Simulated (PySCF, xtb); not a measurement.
C4H4Cl2, SMILES C=C(Cl)/C=C\Cl. Other conformers were not sampled.

Harmonic wavenumbers (cm⁻¹) from xtb with GFN2-xTB at its own minimum, in rising order: 33, 155, 249, 288, 365, 532, 608, 656, 657, 743, 778, 864, 877, 933, 1147, 1248, 1289, 1383, 1619, 1633, 3053, 3068, 3119, 3158.

Problem. What does PySCF with PBE-D3(BJ)/def2-SVP give at its own minimum? (Estimate from the structure and the level; the computed values follow.)

Solution. 51, 154, 264, 308, 381, 564, 616, 649, 676, 743, 756, 834, 906, 916, 1154, 1238, 1302, 1354, 1583, 1645, 3090, 3097, 3137, 3208. Paired by order, the mean absolute difference is 20 cm⁻¹ and the zero-point energies are 40.7 and 40.9 kcal/mol.
